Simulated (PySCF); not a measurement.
Saddle point of CH6AlFS, singlet (CH₄AlF ([CH3][AlH][F]) + H₂S → CH₄AlFS ([CH3][Al]([F])[SH]) + H₂; bonds formed: H2–H5; dative contacts that become bonds: Al1–S6; bonds broken: Al1–H2, H5–S6), PBE0-D4/def2-TZVP structure:

```
10
angstrom
Al -0.0650 -0.4073 0.3528
H -1.3903 -1.0447 -0.4993
C 1.5087 -0.0482 -0.7138
F -0.0423 -1.0592 1.8767
H -1.7829 0.0487 -0.2380
S -1.5872 1.4582 0.4390
H 1.2461 0.4241 -1.6642
H 2.0535 -0.9689 -0.9396
H 2.1925 0.6204 -0.1839
H -2.1330 0.9768 1.5702
```

Energies are electronic, without zero-point energy. Barriers and step energies count from the start structure reached by relaxing down the imaginary mode; all methods use the PBE0-D4 structures, on which another method's saddle can fall below an end. Program: PySCF 2.14 with density fitting (its default auxiliary sets; JK sets also for MP2 and CCSD(T)). Basis: def2-TZVPP, with def2-QZVPP for the basis limit. Cores are frozen in the correlated methods. B3LYP uses VWN-RPA correlation. Extrapolation: Hartree–Fock as exp(−7.88 √X), correlation as X^−2.97.

```
   method  barrier (eV)  step energy (eV)
    SPW92         0.219            -0.447
   PBE-D4         0.372            -0.538
r2SCAN-D4             ?            -0.563
  PBE0-D4         0.505            -0.518
 B3LYP-D4             ?            -0.519
 BHLYP-D4         0.778            -0.490
  wB97M-V         0.692            -0.527
       HF             ?            -0.473
      MP2         0.658            -0.595
     CCSD         0.794            -0.498
  CCSD(T)         0.715            -0.519
```

Fill in the withheld barriers. (To be estimated.)

Computed: B3LYP-D4 0.607; r2SCAN-D4 0.425; HF 1.140 eV. Each is the energy of the saddle less that of the start structure, by the same method.

For comparison, the barrier by CCSD(T) at an estimated basis limit (MP2 extrapolated from triple and quadruple zeta, plus CCSD(T) − MP2 in triple zeta) is 0.667 eV.

The T1 diagnostic stays at or below 0.012.

Exchanges of this kind with a chalcogen hydride build sulfide and selenide films.

Labels in which every atom is bracketed show which atoms are joined, not bond orders.

For scale, one of the runs: CCSD(T)/def2-TZVPP, 230 basis functions, launched by `OMP_NUM_THREADS=4 python run.py`. Hardware: 4 CPU threads of an Intel Xeon, shared host. Wall time 17 min; peak host memory 3.9 GiB.
